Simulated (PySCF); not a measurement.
These are PBE-D3(BJ)/def2-TZVP // B3LYP-D3(BJ)/def2-SVP (PySCF) values and carry that method's errors. All species are isolated molecules in the gas phase. Excitations are Tamm–Dancoff values on a coarser integration grid. The basis has no diffuse functions, so Rydberg states are missing or too high.

Reference species (SMILES): `Cc1ccc2ccccc2n1` (neutral, multiplicity 1).

The LUMO is -2.29 eV. The S1–T1 gap (TDA) is 0.54 eV and the HOMO–LUMO gap comes out as 3.47 eV.

Changed species: `Cc1c2c(ccc1)cccn2`.

Q: Give the shifts of the LUMO, S1–T1 gap (TDA) and HOMO–LUMO gap.

A: the LUMO falls by 0.08 eV, to -2.37 eV; the S1–T1 gap (TDA) rises by 0.12 eV, to 0.66 eV; the HOMO–LUMO gap falls by 0.16 eV, to 3.31 eV.
